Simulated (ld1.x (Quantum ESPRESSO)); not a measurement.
# Pseudopotential generation for cerium: PAW, PBE, scalar-relativistic.

```json
{"Element": "cerium", "Generator": "ld1.x (Quantum ESPRESSO) 7.5", "Type": "PAW", "Functional": "PBE", "Relativity": "scalar-relativistic", "Frozen core": "[Kr] 4d10 4f1", "Valence charge": "11", "Reference configuration": "5s2 5p6 5d1.5 6s1.5 6p0", "Partial waves": "5s (bound): rcut 2.05, rcutus 2.70 bohr; 6s (bound): rcut 2.05, rcutus 2.70 bohr; 5p (bound): rcut 3.35, rcutus 3.70 bohr; 6p (bound, empty): rcut 3.35, rcutus 3.70 bohr; 5d (bound): rcut 2.70, rcutus 4.32 bohr; 5d channel at 1 Ry: rcut 2.70, rcutus 4.32 bohr", "Local potential": "all-electron potential smoothed inside 2.75 bohr (lloc = -1)", "Core correction": "a·sin(br)/r model core inside 1.45 bohr", "Augmentation charge": "PSQ, inside the norm-conserving radii"}
```

Calculated quality:

| Item | Value |
| --- | --- |
| Configuration tests | test run stopped at test 3 of 7 (negative rho) |
| Lowest eigenvalue of the overlap operator | -1.22 (p channel); it is negative, so in a basis up to 400 Ry S is not positive definite and the file is unfit for use |
| Density cutoff estimated by the generator | 87 Ry |

The ghost test of this file was not conclusive. Its overlap operator is not positive definite in a basis up to 400 Ry (lowest eigenvalue p -1.22), so the file is unfit for use: the generalised eigenproblem breaks down once the basis is large enough, and its test numbers describe a broken file.

Generation and tests took about 1.4 s on one core of a shared server CPU.
